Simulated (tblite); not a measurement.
Species: C7H6O2S.
SMILES with atom numbers: `[CH3:1][S:2][C:3]1=[CH:4][C:5](=[O:6])[CH:7]=[CH:8][C:9]1=[O:10]` (hydrogens: H11, H12, H13 on C1; H14 on C4; H15 on C7; H16 on C8)

Structure optimised with GFN2-xTB, isolated species.

Question: List the bond lengths, angles and torsions at this level.

Answer: 
```tsv
bond	length (pm)	order
C1–S2	181.5	single
S2–C3	173.7	single
C3=C4	134.9	double
C4–C5	145.4	single
C5=O6	122.0	double
C5–C7	148.0	single
C7=C8	133.4	double
C8–C9	147.0	single
C9=O10	121.3	double
C3–C9	148.6	single
C1–H11, C1–H12, C1–H13	108.5	single
C4–H14	107.9	single
C7–H15	108.1	single
C8–H16	108.1	single
```

Bonds in one row agree within 1 pm and their mean is given. Orders are formal, as drawn. A selection of angles:
```tsv
angle	degrees
S2–C1–H11	109.8
S2–C1–H12	106.0
H11–C1–H12	109.9
H11–C1–H13	111.2
C1–S2–C3	102.7
S2–C3–C4	127.1
S2–C3–C9	110.9
C4–C3–C9	122.0
C3–C4–C5	122.0
C3–C4–H14	122.6
C5–C4–H14	115.4
C4–C5–O6	122.4
C4–C5–C7	116.1
O6–C5–C7	121.5
C5–C7–C8	122.4
C5–C7–H15	115.6
C8–C7–H15	122.0
C7–C8–C9	122.0
C7–C8–H16	122.4
C9–C8–H16	115.6
C8–C9–O10	123.1
C3–C9–C8	115.6
C3–C9–O10	121.3
```

Dihedral angles: C1–S2–C3–C4 0° (synperiplanar); S2–C3–C4–C5 180° (antiperiplanar); C3–C4–C5–O6 180° (antiperiplanar); C4–C5–C7–C8 0° (synperiplanar); C5–C7–C8–C9 0° (synperiplanar); C7–C8–C9–O10 180° (antiperiplanar); S2–C3–C9–C8 180° (antiperiplanar).

Of the pairs four or more bonds apart, C1···H14 is among the closest relative to their van der Waals radii: 2.60 Å, 90 % of the sum of Bondi's values. The 6-membered ring C3–C4–C5–C7–C8–C9 has internal angles of 115.6° to 122.4° (sum 720°, against 720° for a flat polygon); it is planar, 0.00 Å rms from its mean plane, widest ring torsion 0°. The 10 heavy atoms lie in one plane (0.002 Å rms). S2 (sulfide sulfur) is bent (angle 102.7°). The C–C distances run from 1.334 Å (C7=C8, drawn double) to 1.486 Å (C3–C9, drawn single), a spread of 0.152 Å. The 2 C–S bonds span 1.737 Å (S2–C3, drawn single) to 1.815 Å (C1–S2, drawn single), a spread of 0.078 Å.

Its GFN2-xTB frequencies are all real (lowest 60 cm⁻¹). One conformer, not necessarily the lowest.

Hardware: an Arm Neoverse V2 with one thread, shared host. Cost: 0.26 s. This is the geometry optimisation.

All values are computed, not measured.
